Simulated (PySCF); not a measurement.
H₅BrN₂Si, singlet, geometry from GFN2-xTB; HF/6-31G, IEF-PCM(water) run with PySCF.

This input is right and runs as meant.

Here is a job for PySCF.
```python
from pyscf import gto, scf, solvent

mol = gto.Mole()
mol.atom = '''
    Si   -0.43695340   -0.54684981    0.74017060
    N    -1.49273345   -1.39995346   -0.30144300
    N     0.69508091   -1.69795205    1.30393248
    Br    0.40667576    1.03135245   -0.60051398
    H    -0.94368432    0.17332828    1.89672607
    H    -2.08775118   -0.89245000   -0.93472405
    H    -1.95584916   -2.22233388    0.04365467
    H     1.05288256   -2.39193659    0.66893977
    H     1.40166616   -1.42270781    1.96357792
'''
mol.basis = '6-31g'
mol.verbose = 3
mol.build()

mf = scf.RHF(mol)
mf = mf.PCM()
mf.with_solvent.method = 'IEF-PCM'
mf.with_solvent.eps = 78.3553
mf.kernel()
```

It converges to -2972.78619 Eh.

Edit:
```diff
 mf.with_solvent.method = 'IEF-PCM'
-mf.with_solvent.eps = 78.3553
+mf.with_solvent.eps = 1.78
 mf.kernel()
```

### Question
Predict the outcome of the edited job.

### Answer
The optical dielectric constant of water was typed for the static one. The run ends without an error, but with the wrong result: -2972.77600 Eh against -2972.78619 Eh for the correct input (6.40 kcal/mol).

Edit:
```diff
 mf.with_solvent.method = 'IEF-PCM'
-mf.with_solvent.eps = 78.3553
+mf.with_solvent.eps = 'water'
 mf.kernel()
```

### Question
What happens when this is run?

### Answer
Eps was given the solvent's name. The run stops with an error: `TypeError: unsupported operand type(s) for -: 'str' and 'float'`.
